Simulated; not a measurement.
Species: neutral einsteinium. Configuration: [Rn] 5f11 7s2. Method: Dirac Kohn-Sham, PBEsol, spin-unpolarised, spherical densities, point nucleus; open shells are shared between the two j in proportion to 2j + 1; computed with a radial shooting solver on a logarithmic mesh with Libxc functionals.

Unscreened Slater integrals over Kohn-Sham orbitals (hartree). Large and small components are both included.

| integral | value |
|---|---|
| F0(5f7/2,5f7/2) | 0.77576 |
| F2(5f7/2,5f7/2) | 0.37570 |
| F4(5f7/2,5f7/2) | 0.24289 |
| F6(5f7/2,5f7/2) | 0.17757 |
| F0(5f7/2,7s1/2) | 0.29852 |
| G3(5f7/2,7s1/2) | 0.016187 |
| F0(5f7/2,5f5/2) | 0.79129 |
| F2(5f7/2,5f5/2) | 0.38429 |
| F4(5f7/2,5f5/2) | 0.24879 |
| G2(5f7/2,5f5/2) | 0.38365 |
| G4(5f7/2,5f5/2) | 0.24846 |
| G6(5f7/2,5f5/2) | 0.18178 |
| F0(5f7/2,6p3/2) | 0.59724 |
| F2(5f7/2,6p3/2) | 0.25283 |
| G2(5f7/2,6p3/2) | 0.16364 |
| G4(5f7/2,6p3/2) | 0.11956 |
| F0(7s1/2,7s1/2) | 0.23362 |
| F0(7s1/2,5f5/2) | 0.29951 |
| G3(7s1/2,5f5/2) | 0.014505 |
| F0(7s1/2,6p3/2) | 0.28974 |
| G1(7s1/2,6p3/2) | 0.034504 |
| F0(5f5/2,5f5/2) | 0.80758 |
| F2(5f5/2,5f5/2) | 0.39372 |
| F4(5f5/2,5f5/2) | 0.25535 |
| F0(5f5/2,6p3/2) | 0.60412 |
| F2(5f5/2,6p3/2) | 0.25086 |
| G2(5f5/2,6p3/2) | 0.15595 |
| G4(5f5/2,6p3/2) | 0.11498 |
| F0(6p3/2,6p3/2) | 0.52440 |
| F2(6p3/2,6p3/2) | 0.28431 |

The run behind this took 0.31 s of wall time on one thread (processor not recorded).
